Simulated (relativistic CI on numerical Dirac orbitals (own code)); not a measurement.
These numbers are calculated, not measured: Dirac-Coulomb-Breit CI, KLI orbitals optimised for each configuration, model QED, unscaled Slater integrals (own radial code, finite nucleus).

The strongest absorption lines from the ground level of an ion, among the configurations computed and to levels below about 593 eV (vacuum wavelength in Å, gf): 23.687 (2.3), 24.859 (2.8), 35.631 (4), 35.701 (1.8), 37.681 (2.3), 40.895 (0.6), 42.116 (0.64), 43.035 (0.69).

(1) Which ion is it?
A. Rn XLIX
B. Pb XLV
C. Th LI
D. Th LIII

Answers

(1) D. Th LIII has 38 electrons and the ground level 4s2 4p6 4d2 3F_2; the strongest line goes to 4s2 4p5 4d3 3G°_3. The pattern of lines fixes the number of electrons, and along that sequence the line energies rise steadily with the charge (about as its square where n changes within one kind of shell, about linearly where n is kept but much faster in heavy ions where fine structure, which grows about as Z⁴, sets the gap, and irregularly where shells cross), which fixes Z. Configurations outside the model, such as inner-shell arrays, can give stronger lines. At this charge energies of transitions that change n are usually good to better than 1 %, and those within a shell (Δn = 0) to a few per cent.

LS names give the leading component of a level, which can be under half, so a name can repeat, a term be missing and a line seem to break the LS rules.

Cost: the calculation behind this took 1.2 s on one thread of Intel Xeon Platinum 8488C (Sapphire Rapids). The host was shared, so the time is rough.
